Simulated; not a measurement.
Cm92+, configuration [He] 2s2 (the NIST ground configuration). Calculated with a radial shooting solver on a logarithmic mesh with Libxc functionals: scalar-relativistic Kohn-Sham, BLYP, spin-polarised, spherical densities, finite nucleus; Fermi nuclear charge, rms radius 5.8153 fm.

Normalised radial functions P(r) = r R(r), r in bohr:

r              1s      2p
0.0006898  2.6789  0.0273
0.0008291  3.0194  0.0365
0.0009966  3.3930  0.0489
0.001198   3.7995  0.0654
0.00144    4.2374  0.0874
0.001745   4.7239  0.1182
0.002097   5.2116  0.1578
0.002521   5.7101  0.2102
0.00303    6.2051  0.2793
0.003642   6.6767  0.3701
0.004413   7.1165  0.4944
0.005305   7.4555  0.6491
0.006377   7.6777  0.8467
0.007665   7.7450  1.0950
0.009213   7.6216  1.4014
0.01107    7.2801  1.7700
0.01342    6.6798  2.2194
0.01613    5.8853  2.7005
0.01939    4.9223  3.2058
0.0233     3.8675  3.6929
0.02801    2.8188  4.1014
0.03367    1.8773  4.3582
0.0408     1.0939  4.3853
0.04904    0.5702  4.1280
0.05895    0.2538  3.5921
0.07085    0.0934  2.8437
0.08517    0.0274  2.0090
0.1024     0.0061  1.2376
0.124      0.0009  0.6261
0.1491     0.0001  0.2661
0.1792     0.0000  0.0895

1s: eigenvalue -141937 eV, 0 radial nodes, <r> = 0.0128 bohr, 90 % of the charge inside 0.0237 bohr. 2p (empty): eigenvalue -31635 eV, 0 radial nodes, <r> = 0.0483 bohr, 90 % of the charge inside 0.0787 bohr.

Cost: the run behind this took 0.08 s (wall time) on one thread (processor not recorded).
